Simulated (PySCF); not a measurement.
Species: PhCHF2, C7H6F2.
Z-matrix (Å and degrees, GFN2-xTB geometry), rows numbered from 1:
```
F 
C   1  1.3609
F   2  1.3597  1  105.55
C   2  1.5034  1  111.12  3   120.85
C   4  1.3894  2  119.31  1   -61.47
C   5  1.3831  4  119.86  2   179.40
C   6  1.3849  5  120.02  4    -0.03
C   7  1.3849  6  120.11  5     0.22
C   8  1.3839  7  120.13  6    -0.19
H   2  1.1011  1  107.50  3  -114.64
H   5  1.0794  4  119.41  2    -0.68
H   6  1.0794  5  119.79  4   179.98
H   7  1.0796  6  120.02  5  -179.76
H   8  1.0795  7  120.12  6   179.82
H   9  1.0802  4  120.00  2     0.66
```

NICS = −σ at a ghost point: NICS(0) at the centroid of the ring atoms, NICS(1) 1 Å to either side along the normal of their mean plane, zz for the tensor component along that normal. Level: GIAO PBE0/pcSseg-1 (PySCF, non-relativistic, gas phase) on the GFN2-xTB geometry, one conformer.

Ring bond lengths (Å), with Mayer bond orders in brackets: C4–C5 1.389 (1.36), C5–C6 1.383 (1.45), C6–C7 1.385 (1.42), C7–C8 1.385 (1.44), C8–C9 1.384 (1.43), C9–C4 1.388 (1.40).

Problem. What do the NICS probes read (ppm)?

Solution. 
```
             ring                                              type  NICS(0)  NICS(1), two faces  NICS(1)zz, two faces  rms pucker (Å)  centre to ring atoms, mean (Å)
C4–C5–C6–C7–C8–C9  6-membered carbocycle; formal bonds all aromatic     -8.8       -11.6 / -11.6         -29.2 / -29.3            0.00                            1.39
```

Problem. What do they say, and how far can they be read as aromaticity?

Solution. 
- C4–C5–C6–C7–C8–C9: mean NICS(1)zz -29.3 ppm, shielded. For a flat ring without four-coordinate atoms the NICS criterion counts such a value as aromatic.

Problem. How equal are the bonds by HOMA? HOMA = 1 − mean of α(R − Ropt)² over the ring bonds, with Krygowski's 1993 parameters (CC: Ropt 1.388 Å, α 257.7 Å⁻²).

Solution. 
- C4–C5–C6–C7–C8–C9: HOMA 1.00 = 1 − EN − GEO, with mean bond length 1.386 Å, EN = α(Ropt − mean)² = 0.001 and GEO = α × variance = 0.001. The geometric and the magnetic index point the same way.

Problem. List the ring angles and the Hirshfeld charges of the ring atoms.

Solution. 
- C4–C5–C6–C7–C8–C9: C4 120.1° (-0.026 e), C5 119.9° (-0.043 e), C6 120.0° (-0.041 e), C7 120.1° (-0.040 e), C8 120.1° (-0.045 e), C9 119.8° (-0.045 e); sum 720.0° against 720° for a flat convex ring.

Problem. How shielded are the nuclei of the rings and their hydrogens (means over atoms taken as equivalent)?

Solution. 
```json
{"atoms": "C4", "environment": "substituted aromatic carbon", "σ isotropic (ppm)": "44.5", "principal values of the symmetric part, first atom (ppm)": "-50.6, 16.6, 167.5"}
{"atoms": "C5 (×2)", "environment": "aromatic CH carbon", "σ isotropic (ppm)": "53.9", "principal values of the symmetric part, first atom (ppm)": "-54.7, 30.7, 184.3"}
{"atoms": "C6 (×2)", "environment": "aromatic CH carbon", "σ isotropic (ppm)": "52.7", "principal values of the symmetric part, first atom (ppm)": "-59.0, 34.9, 179.9"}
{"atoms": "C7", "environment": "aromatic CH carbon", "σ isotropic (ppm)": "50.4", "principal values of the symmetric part, first atom (ppm)": "-61.0, 33.5, 178.8"}
{"atoms": "H11 (×2)", "environment": "aromatic hydrogen", "σ isotropic (ppm)": "23.79", "principal values of the symmetric part, first atom (ppm)": "19.5, 22.2, 28.7"}
{"atoms": "H12 (×2)", "environment": "aromatic hydrogen", "σ isotropic (ppm)": "23.91", "principal values of the symmetric part, first atom (ppm)": "20.4, 24.2, 26.9"}
{"atoms": "H13", "environment": "aromatic hydrogen", "σ isotropic (ppm)": "23.90", "principal values of the symmetric part, first atom (ppm)": "20.6, 24.4, 26.7"}
```

Cost: the PBE0/pcSseg-1 NMR shielding run behind this (15 atoms in its input) took 25 s on one thread (processor not recorded).
